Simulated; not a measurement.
**Which isomer of CH8GaNO gives these data?**

These gas-phase data were calculated for one isomer of CH8GaNO at B3LYP-D3(BJ)/def2-SVP (harmonic, unscaled wavenumbers; equilibrium rotational constants with average atomic masses):

```
rotational constants            : 6.948, 3.006, 2.349 GHz
all wavenumbers above 1500 cm⁻¹ : 3863, 3554, 3483, 3159, 3128, 3036, 1922, 1894, 1619
```

Candidates:

(1) `[CH3][Ga@H-]([NH3+])[OH]`, a singlet
(2) `C[NH2+][GaH2-][OH]`, a singlet

Q: Which candidate do the data belong to?

A: Candidate (2). 2 modes lie between 3250 and 3800 cm⁻¹, one for each N–H bond, while (1) has 3.

The same quantities for all candidates:

|  | rotational constants (GHz) | wavenumbers above 1500 cm⁻¹ | E above the lowest, B3LYP-D3(BJ)/def2-SVP (kcal/mol) |
| --- | --- | --- | --- |
| (1) | 4.957, 3.987, 2.929 | 3869, 3600, 3564, 3435, 3113, 3110, 3020, 1888, 1634, 1602 | 0.0 |
| (2) | 6.948, 3.006, 2.349 | 3863, 3554, 3483, 3159, 3128, 3036, 1922, 1894, 1619 | 10.9 |

Harmonic stretches to hydrogen usually lie a few per cent above observed fundamentals. Each candidate is one conformer. Programs: an electronic-structure code.

Cost: 4 timed runs behind this (inputs of 12 atoms) took 44 s to 2.3 min of wall time each, on 2 threads of Arm Neoverse V2. Launch command: `dft run input.yaml --threads 2 --pin off --max-ram 4350MiB --events-out events.jsonl --progress --plain --runs-dir runs`. The hosts were shared, and the program was a development build.
